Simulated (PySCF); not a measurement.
# Spinor energies of Lr⁷⁷⁺ (lawrencium, charge +77)

Start: [Ar] 3d8; 3d3/2 filled at m_j = -3/2, -1/2, +1/2, +3/2; 3d5/2 filled at m_j = -1/2, +1/2, +3/2, +5/2. Calculated with PySCF 2.14 in an uncontracted even-tempered set (15 s from 31 bohr⁻², ratio 2.8; 13 p from 40 bohr⁻², ratio 2.8; 8 d from 40 bohr⁻², ratio 2.8; 3 f from 140 bohr⁻², ratio 3): generalised Hartree-Fock with the X2C-1e Hamiltonian and a Gaussian nucleus; one run each with spin-orbit coupling (SO) switched off, then screened by Boettger's factors.

```tsv
spinor shell	electrons	ε, spin-free (eV)	ε, screened SO (eV)	weight of nominal j (screened SO)	rms radius, screened SO (bohr)
1s1/2	2	-160021.7	-159856.4	1.000	0.0127
2s1/2	2	-36133.2	-36079.3	1.000	0.0515
2p1/2	2	-29940.6	-35143.8	1.000	0.0426
2p3/2	4	-29940.6	-28267.6	1.000	0.0535
3s1/2	2	-13387.3	-13371.6	1.000	0.130
3p1/2	2	-11649.5	-12975.5	1.000	0.122
3p3/2	4	-11649.5	-11205.6	1.000	0.143
3d3/2	4	-10467.2	-10664.1	0.999	0.121
3d5/2	4	-10467.2	-10328.0	1.000	0.126
```

| quantity | spin-free | screened SO |
| --- | --- | --- |
| E (hartree) | -31145.00343 | -31337.03054 |
| M_J | 4 | 4 |
| ⟨J²⟩ | 20.000 | 20.000 |
| ⟨L²⟩ | 12.000 | 13.691 |
| ⟨S²⟩ | 2.000 | 1.945 |

Each row is a mean over spinors that exchange with the open shell spreads, by up to 55.378 eV (3p3/2).

Breit and QED terms are absent; they matter most for the inner s and p1/2 levels.

Densities and radii are taken from the X2C orbitals without a picture-change correction, which distorts them close to the nucleus.

Without spin-orbit coupling the j labels of p, d and f shells carry no meaning; the spin-free column gives the mean over the occupied spinors of each nl shell.

Run times: of two timed runs behind this, the shorter took 8.7 s of wall time and the longer 15 s, on one thread of Arm Neoverse N1. The hosts were shared with other jobs. Work shared with other runs, such as the integrals, isn't counted.
